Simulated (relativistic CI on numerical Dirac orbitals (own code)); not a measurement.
A reference radial Dirac CI calculation of Hs³⁺ gave the lowest total energy -42717.29823 Ha in 26 SCF steps, from this input:

```
atom Hs  Z=108  charge=3  electrons=105
nucleus A=269  rms_radius_fm=5.9666
hamiltonian dirac-coulomb  breit=on  qed=on  c_scale=1
orbitals kli  potential=per-configuration
slater_scale 1
correlation none
mixing on
grid step=0.0125 r_max=80.9
scf mixing=0.4 start=green max_iterations=150 tolerance=2e-08 node_fill=0.05
configurations
  [Rn] 5f14 6d4 7s
  [Rn] 5f14 6d5
end
```

One setting was then changed (and the iteration limit cut to 65), and the output read:

```
SCF 1: [Rn] 5f14 6d4 7s
 iter      energy (Ha)   residual   last orbital (Ha)
    1    -17806.726972   5.51e+00     -0.55175
    2    -17983.399321   2.21e+00     -0.63373
    3    -18013.473806   5.72e-01     -0.63141
    4    -18016.403024   8.23e-02     -0.61556
    5    -18016.434752   2.56e-02     -0.61819
    6    -18016.445332   1.65e-02     -0.61963
    7    -18016.441670   4.47e-04     -0.61863
    8    -18016.441726   2.73e-04     -0.61861
    9    -18016.441622   4.42e-05     -0.61861
   10    -18016.441601   1.93e-06     -0.61861
   11    -18016.441602   6.08e-07     -0.61861
   12    -18016.441602   3.76e-09     -0.61861
SCF 2: [Rn] 5f14 6d5
 iter      energy (Ha)   residual   last orbital (Ha)
    1    -17808.958351   5.49e+00     -1.60583
    2    -17984.748108   2.20e+00     -2.21085
    3    -18014.831527   5.74e-01     -2.08595
    4    -18017.761254   8.52e-02     -1.91003
    5    -18017.801442   2.25e-02     -1.95675
    6    -18017.813555   2.20e-02     -1.96872
    7    -18017.808781   1.66e-03     -1.96016
    8    -18017.808414   1.36e-04     -1.95968
    9    -18017.808322   2.87e-05     -1.95974
   10    -18017.808328   2.26e-06     -1.95974
   11    -18017.808329   8.65e-07     -1.95974
   12    -18017.808329   1.89e-09     -1.95974
orbital energies (Ha): 5f5/2 -9.8845  5f7/2 -9.7163  6s -1.3742  6p1/2 -1.8680  6p3/2 -1.8622  6d3/2 -2.0775  6d5/2 -2.0644  7s -0.6186
configuration averages (Ha): Dirac-Coulomb, Breit, QED
  6d4 7s                      -18016.441602    5.725115    0.667002
  6d5                         -18017.808329    5.725312    0.666563
levels: no., configuration, term, J, E (cm-1), weight
   1 6d5                    6S   5/2              0.0  0.99
   2 6d5                    4G   5/2          25657.3  0.98
   3 6d5                    4G   7/2          25824.9  0.99
   4 6d5                    4G   11/2         25883.8  0.99
   5 6d5                    4G   9/2          25928.2  0.99
   6 6d5                    4P   5/2          29190.5  0.63
   7 6d5                    4P   3/2          29570.4  0.66
   8 6d5                    4P   1/2          30148.4  0.79
   9 6d5                    4D   7/2          31507.7  0.98
  10 6d5                    4D   1/2          32134.6  0.79
  11 6d5                    4D   3/2          32600.5  0.66
  12 6d5                    4D   5/2          32626.3  0.65
  13 6d5                    2I   11/2         37095.1  0.96
  14 6d5                    2I   13/2         37476.9  1.00
lowest total energy -18011.615183 Ha
end: converged
```

Which setting was changed?
A. nuclear radius
B. charge
C. SCF mixing
D. start potential

A. The nuclear radius 5966.6432 fm. This setting is bad on purpose; its numbers may not be properties of the ion.
